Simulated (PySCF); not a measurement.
Radial density of Bh¹⁰⁰⁺ (bohrium, charge +100)

TPSSh, [He] 2s2 2p3, high-spin 4S determinant. Calculation: PySCF 2.14, in an even-tempered Gaussian basis (17 s from 100 bohr⁻², ratio 2.2; 14 p from 130 bohr⁻², ratio 2.2; 5 d from 490 bohr⁻², ratio 2.4; 5 f from 730 bohr⁻², ratio 2.4; 4 g from 1100 bohr⁻², ratio 2.4); the spin-free X2C one-electron Hamiltonian (Gaussian nucleus).

```json
{"r (bohr)": "0.0150", "4πr²ρ (e/bohr)": "91.42", "4πr²(ρα − ρβ)": "31.8901"}
{"r (bohr)": "0.0252", "4πr²ρ (e/bohr)": "103.2", "4πr²(ρα − ρβ)": "60.5631"}
{"r (bohr)": "0.0423", "4πr²ρ (e/bohr)": "102.0", "4πr²(ρα − ρβ)": "57.2164"}
{"r (bohr)": "0.0712", "4πr²ρ (e/bohr)": "27.90", "4πr²(ρα − ρβ)": "16.2040"}
{"r (bohr)": "0.120", "4πr²ρ (e/bohr)": "0.8821", "4πr²(ρα − ρβ)": "0.5903"}
{"r (bohr)": "0.201", "4πr²ρ (e/bohr)": "0.0009556", "4πr²(ρα − ρβ)": "0.0008"}
```

Densities and radii are taken from the X2C orbitals without a picture-change correction, which distorts them close to the nucleus.

Spin-orbit coupling, which splits the p, d and f shells strongly at this Z, is absent. Spin-orbit coupling is strong in this species (close to jj coupling), so the high-spin LS determinant is a model state, not a physical level.
